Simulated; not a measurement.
`[NH2][Ge][OH]` + `CCC[SiH2]S` → `C[CH2][Ge][OH]` + `NC[SiH2]S`  (redistribution)

Calculated with an electronic-structure code (gas phase, PBE0-D4/def2-TZVP geometries, no zero-point term in ΔE). CBS: MP2 limit from def2 TZ/QZ plus the TZ coupled-cluster correction, frozen cores. Functionals use def2-TZVPP. B3LYP here is the variant with VWN-RPA as its local correlation; programs differ in this. For Ge outer-core shells are correlated without core-valence functions, which leaves a few kJ/mol of doubt a bond. Scalar relativity is left out up to krypton. Each species was taken in one conformer, which may not be the lowest.

`[NH2][Ge][OH]`:

Z-matrix (Å, degrees):
```
N
Ge 1 1.829
H 1 1.009 2 127.3
H 1 1.008 2 121.0 3 -179.9
O 2 1.793 1 99.4 3 0.0
H 5 0.961 2 116.5 1 -0.1
```

`CCC[SiH2]S`:

```xyz
15

C     0.086    1.964   -1.039
C    -0.182    0.512   -0.681
C     0.160    0.185    0.770
Si   -0.203   -1.582    1.267
S     0.891   -3.016    0.107
H     1.139    2.215   -0.887
H    -0.160    2.172   -2.083
H    -0.507    2.638   -0.415
H    -1.236    0.278   -0.872
H     0.399   -0.137   -1.345
H    -0.408    0.836    1.448
H     1.219    0.386    0.964
H     0.229   -1.846    2.663
H    -1.662   -1.849    1.140
H     0.235   -2.757   -1.037
```

`C[CH2][Ge][OH]`:

```xyz
10

C     0.551   -0.626    0.536
C     0.500    0.108   -0.793
Ge   -1.078    1.300   -1.174
O    -2.004    1.069    0.339
H    -0.304   -1.298    0.661
H     1.449   -1.242    0.635
H     0.554    0.069    1.382
H     0.541   -0.597   -1.635
H     1.385    0.746   -0.925
H    -1.594    0.472    0.974
```

`NC[SiH2]S`:

```xyz
11

N     0.297    0.994   -1.497
C     0.479    0.653   -0.091
Si   -0.869   -0.561    0.404
S    -0.599   -1.308    2.394
H     0.923    1.735   -1.784
H     0.481    0.197   -2.091
H     0.335    1.551    0.518
H     1.472    0.256    0.175
H    -0.881   -1.680   -0.579
H    -2.199    0.093    0.428
H     0.561   -1.931    2.123
```

| level | ΔE (kcal/mol) | difference from CCSD(T)/CBS |
| --- | --- | --- |
| PBE-D4 | 31.2 | -1.7 |
| r2SCAN-D4 | 33.5 | 0.6 |
| PBE0-D4 | 32.0 | -0.9 |
| B3LYP-D4 | 32.5 | -0.4 |
| ωB97X-V | 32.8 | -0.1 |
| ωB97M-V | 32.9 | 0.0 |
| PBE | 31.1 | -1.8 |
| r2SCAN | 33.4 | 0.5 |
| SCS-MP2/def2-TZVPP | 34.0 | 1.1 |
| HF/def2-QZVPP | 34.1 | 1.2 |
| CCSD(T)/CBS | 32.9 | 0 |

Largest T1 diagnostic among the species: 0.014.

From PBE to PBE0 (25 % exact exchange), in def2-TZVPP and without D4, ΔE moves by +0.8 kcal/mol.

CCSD(T)/CBS has its own doubt, a few kJ/mol and more with outer-core shells, so smaller differences from it don't rank the levels.

Wall times of runs on species here (6 to 15 atoms): PBE0-D4/def2-TZVPP single point (4 runs), 1.1 to 2.6 s each on 2 to 4 threads, plus one NVIDIA H100 GPU for one of the runs; r2SCAN-D4/def2-TZVPP single point (4 runs), 1.8 to 4.2 s each on 2 to 4 threads, plus one NVIDIA H100 GPU for one of the runs; B97M-V/def2-TZVPP single point (2 runs), 3 to 3.1 s each on 4 threads; wB97M-V/def2-TZVPP single point (4 runs), 3.5 to 10 s each on 2 to 4 threads, plus one NVIDIA H100 GPU for one of the runs; PBE0-D4/def2-TZVP relaxation (4 runs), 8 to 27 s each on 2 to 4 threads, plus one NVIDIA H100 GPU for one of the runs; PBE0-D4/def2-TZVP vibrational analysis (2 runs), 29 to 66 s each on 4 threads. They ran on various AMD EPYC, Arm Neoverse and Intel Xeon processors. The hosts and some GPUs were shared, so the times are rough. The program was a development build.
